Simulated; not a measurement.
Fm LXXVII, 24 electrons, occupied as [Ar] 3d6. Calculated with a radial shooting solver on a logarithmic mesh with Libxc functionals: Dirac Kohn-Sham, exchange-only PBE, spin-unpolarised, spherical densities, finite nucleus; open shells fill j = l - 1/2 first; Fermi nuclear charge, rms radius 5.89 fm (estimated from 0.836 A^(1/3) + 0.57 fm).

Normalised radial functions P(r) = r R(r) (large component), r in bohr:

r,3d3/2,3d5/2
0.001133,0.0006,0.0001
0.001429,0.0011,0.0003
0.001802,0.0017,0.0005
0.002272,0.0029,0.0009
0.002865,0.0048,0.0018
0.003613,0.0080,0.0035
0.004557,0.0136,0.0067
0.005747,0.0231,0.0126
0.007247,0.0395,0.0236
0.00914,0.0674,0.0436
0.01162,0.1166,0.0810
0.01465,0.1959,0.1445
0.01848,0.3238,0.2516
0.0233,0.5230,0.4251
0.02939,0.8179,0.6916
0.03706,1.2259,1.0736
0.04674,1.7395,1.5722
0.05895,2.3019,2.1420
0.07434,2.7898,2.6685
0.09375,3.0286,2.9759
0.1182,2.8640,2.8913
0.1491,2.2783,2.3657
0.1895,1.4303,1.5324
0.239,0.6899,0.7643
0.3015,0.2351,0.2705
0.3802,0.0515,0.0619
0.4794,0.0065,0.0082
0.6046,0.0004,0.0005
0.7625,0.0000,0.0000

3d3/2: eigenvalue -10171.2 eV, 0 radial nodes, <r> = 0.115 bohr, 90 % of the charge inside 0.177 bohr. 3d5/2: eigenvalue -9869.8 eV, 0 radial nodes, <r> = 0.120 bohr, 90 % of the charge inside 0.183 bohr.

The run behind this needed 0.07 s of wall time on one thread (processor not recorded).
